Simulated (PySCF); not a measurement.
Unrelated species, one level of theory. Level of theory: TDDFT B3LYP/def2-SVPD, vertical, gas phase, core orbitals frozen in the response (PySCF 2.14.0, density-fitted response routines). Geometries: GFN2-xTB; one conformer of each isolated species. Triplets are in the Tamm–Dancoff approximation. Ions are computed without counter-ions or solvent.

Problem. Rank by computed lowest singlet excitation energy, highest first.
A. `F[C@]1(C[SiH3])[SiH2]CS1`
B. `C(=C/CCl)/C#C`
C. `FC1=C(C(F)(F)F)[C@H]1F`
D. `C[CH+]/C=C/[S@](C)=O`

Solution. C (6.57 eV), B (5.11 eV), A (4.38 eV), D (2.49 eV).

```json
{"SMILES": "FC1=C(C(F)(F)F)[C@H]1F", "S1 (eV)": "6.57", "T1 (eV)": "4.86", "gap (eV)": "7.63", "first f ≥ 0.01 (nm)": "174", "f (S1)": "0.004", "S1 mainly": "H-1→L (87%)"}
{"SMILES": "C#C/C=C\\CCl", "S1 (eV)": "5.11", "T1 (eV)": "3.36", "gap (eV)": "5.50", "first f ≥ 0.01 (nm)": "242", "f (S1)": "0.025", "S1 mainly": "H-1→L (85%)"}
{"SMILES": "F[C@]1(C[SiH3])[SiH2]CS1", "S1 (eV)": "4.38", "T1 (eV)": "4.07", "gap (eV)": "5.52", "first f ≥ 0.01 (nm)": "215", "f (S1)": "0.001", "S1 mainly": "H→L (98%)"}
{"SMILES": "C[CH+]/C=C/[S@](C)=O", "S1 (eV)": "2.49", "T1 (eV)": "1.18", "gap (eV)": "2.69", "first f ≥ 0.01 (nm)": "498", "f (S1)": "0.150", "S1 mainly": "H→L (95%)"}
```

H and L stand for HOMO and LUMO.

- `FC1=C(C(F)(F)F)[C@H]1F`: Löwdin shares by element: HOMO carbon 70% or more, fluorine 12% or more (atoms not listed hold the other 18%); LUMO carbon 71% or more, fluorine 10% or more (atoms not listed hold the other 19%).
- `C#C/C=C\CCl`: Löwdin shares by element: HOMO carbon 85% or more (atoms not listed hold the other 15%); LUMO carbon 72% or more (atoms not listed hold the other 28%).
- `F[C@]1(C[SiH3])[SiH2]CS1`: Löwdin shares by element: HOMO sulfur 69%, carbon 16% or more (atoms not listed hold the other 15%); LUMO sulfur 27%, carbon 23% or more, silicon 22% or more (atoms not listed hold the other 27%).
- `C[CH+]/C=C/[S@](C)=O`: Löwdin shares by element: HOMO oxygen 44%, sulfur 25%, carbon 15% or more (atoms not listed hold the other 16%); LUMO carbon 64% or more, sulfur 12% (atoms not listed hold the other 25%).

Cost: 4 timed runs behind this (TDDFT B3LYP/def2-SVPD; inputs of 10 to 16 atoms) took 19 to 68 s of wall time each, on one thread of Intel Xeon or Intel Xeon at 2.7 GHz (where recorded). Some hosts were shared with other jobs.
